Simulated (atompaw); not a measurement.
# How hard is this Ne PAW (atompaw) potential?

| Quantity | Value |
| --- | --- |
| Element | Ne (Z = 10) |
| Generator | atompaw 4.2.0.5 |
| Type | PAW |
| Functional | PBE |
| Relativity | scalar-relativistic |
| Frozen core | [He] |
| Valence charge | 8 |
| Reference configuration | 2s2 2p5.5 (charge +0.5) |
| Partial waves | 2s (bound); 2s channel at -2.75 Ry; 2p (bound); 2p channel at 1.5 Ry; 3d channel at 0.5 Ry |
| Local potential | troulliermartins scheme with l = 3 at 0.5 Ry, radius 1.15 bohr |
| Core correction | smooth core density matched at 1.10 bohr |
| Augmentation charge | sinc compensation charge, radius 1.25 bohr; PAW radius 1.65 bohr; waves and projectors: bloechl |

The pseudo-atom Hamiltonian at the reference potential is diagonalised in spherical Bessel functions j_l(qr) that vanish at 20 bohr, with q² up to the cutoff. All-electron valence levels (Ry): 2s -3.3498, 2p -1.6400.

Question: How do the lowest levels (Ry) of each channel move with the cutoff, and are there ghosts?

Answer:

| cutoff (Ry) | s #1 | s #2 | p #1 | d #1 | d #2 | f #1 | f #2 | Σ f·Δε (mRy) |
| --- | --- | --- | --- | --- | --- | --- | --- | --- |
| 8 | -2.4694 | -0.1859 | -0.6017 | -0.0070 | 0.0873 | 0.0436 | 0.1727 | 7471.4 |
| 12 | -2.8570 | -0.2043 | -0.9186 | -0.0070 | 0.0873 | 0.0436 | 0.1727 | 4953.7 |
| 18 | -3.1550 | -0.2170 | -1.2513 | -0.0070 | 0.0872 | 0.0436 | 0.1727 | 2527.5 |
| 25 | -3.2724 | -0.2218 | -1.4603 | -0.0070 | 0.0872 | 0.0436 | 0.1727 | 1143.1 |
| 35 | -3.3366 | -0.2245 | -1.5836 | -0.0070 | 0.0872 | 0.0436 | 0.1727 | 336.5 |
| 45 | -3.3474 | -0.2250 | -1.6233 | -0.0070 | 0.0872 | 0.0436 | 0.1727 | 96.9 |
| 55 | -3.3485 | -0.2251 | -1.6349 | -0.0070 | 0.0872 | 0.0436 | 0.1727 | 30.9 |
| 70 | -3.3487 | -0.2251 | -1.6395 | -0.0070 | 0.0872 | 0.0436 | 0.1727 | 5.4 |
| 90 | -3.3493 | -0.2251 | -1.6399 | -0.0070 | 0.0872 | 0.0436 | 0.1727 | 1.7 |
| 110 | -3.3497 | -0.2251 | -1.6399 | -0.0070 | 0.0872 | 0.0436 | 0.1727 | 0.8 |
| 140 | -3.3498 | -0.2252 | -1.6400 | -0.0070 | 0.0872 | 0.0436 | 0.1727 | 0.2 |
| 400 | -3.3498 | -0.2252 | -1.6400 | -0.0070 | 0.0872 | 0.0436 | 0.1727 | 0.0 |

Result: no extra level below or beside the all-electron valence levels (s, p, d, f tested); 10 mRy is reached at 70 Ry and 1 mRy at 110 Ry.

Cost: the atompaw run behind this took 0.55 s of wall time on one thread (processor not recorded).
